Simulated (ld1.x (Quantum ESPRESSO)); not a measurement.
# Pseudopotential generation for radium: PAW, BP86, scalar-relativistic.

```json
{
  "Element": "radium (Ra)",
  "Generator": "ld1.x (Quantum ESPRESSO) 7.5",
  "Type": "PAW",
  "Functional": "BP86",
  "Relativity": "scalar-relativistic",
  "Frozen core": "[Rn]",
  "Valence charge": "2",
  "Reference configuration": "6d0 7s0.5 7p0 (charge +1.5)",
  "Partial waves": "7s (bound): rcut 2.70, rcutus 3.30 bohr; 7s channel at 2.4 Ry: rcut 2.70, rcutus 3.30 bohr; 7p (bound, empty): rcut 3.25, rcutus 4.40 bohr; 7p channel at 0.25 Ry: rcut 3.25, rcutus 4.40 bohr; 6d (bound, empty): rcut 3.15, rcutus 4.25 bohr; 6d channel at -0.35 Ry: rcut 3.15, rcutus 4.25 bohr",
  "Local potential": "all-electron potential smoothed inside 3.75 bohr (lloc = -2)",
  "Core correction": "Bessel-smoothed model core inside 1.85 bohr",
  "Augmentation charge": "PSQ, inside the norm-conserving radii"
}
```

All-electron outer shells of the reference configuration (BP86, scalar-relativistic, ld1.x):

```csv
shell,level (eV),outermost node (bohr),outermost maximum (bohr)
6p,-25.46,0.98,1.84
7s,-10.23,1.97,3.71
6d,-8.95,1.22,2.75
7p,-6.70,2.47,4.82
```

(1) Is a potential produced?

Answers

(1) No. ld1.x (Quantum ESPRESSO) 7.5 stopped with "run_pseudo: Errors in PS-KS equation": the pseudo-atom solver did not find the valence states with the expected number of nodes, which is the usual sign of a ghost state. Before that it printed "Warning: n=1, l=0 expected 0 nodes, found 1".

Cost: the calculation behind this lasted 0.62 s of wall time on one thread (processor not recorded).
